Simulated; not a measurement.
Ac V, configuration [Xe] 4f14 5d10 6s1.75 6p5.25 (fractional occupations, a model configuration). Method: scalar-relativistic Kohn-Sham, r2SCAN, spin-polarised, spherical densities, finite nucleus; open shells are filled with parallel spins first (spin-orbit coupling, left out, can overturn this in heavy ions); meta-GGA in the generalised Kohn-Sham scheme; Fermi nuclear charge, rms radius 5.6697 fm; computed with a radial shooting solver on a logarithmic mesh with Libxc functionals.

Normalised radial functions P(r) = r R(r), r in bohr:

```
   r/bohr * 5p down, o 5d up, + 6p up (the largest magnitude, 1.24, reaches the edge; | marks zero, & curves that meet)
 0.001182                             &
 0.001835                             &
 0.002849                             &*
 0.004424                             &*
  0.00687                             o+*
  0.01067                             o + *
  0.01656                             |o+   *
  0.02572                             | o+    *
  0.03993                             |  +o  *
    0.062                             &       o
  0.09627                   *     +   |         o
   0.1495                      *   +  |  o
   0.2321                  o          |    +      *
   0.3604                   o         |   +      *
   0.5595         *          +        |            o
   0.8688  *                      +   |                         o
     1.36                    *        |              o+
    2.111                            *|  o             +
    3.278                             &    +
     5.09                             &
```

5p down: eigenvalue -214.05 eV, 3 radial nodes at r = 0.0623, 0.179, 0.426 bohr, <r> = 0.804 bohr, 90 % of the charge inside 1.15 bohr. 5d up: eigenvalue -117.02 eV, 2 radial nodes at r = 0.163, 0.452 bohr, <r> = 0.958 bohr, 90 % of the charge inside 1.40 bohr. 6p up: eigenvalue -53.621 eV, 4 radial nodes at r = 0.0622, 0.177, 0.411, 0.949 bohr, <r> = 1.86 bohr, 90 % of the charge inside 2.64 bohr.

Run time: the calculation behind this took 0.28 s of wall time on one thread (processor not recorded).
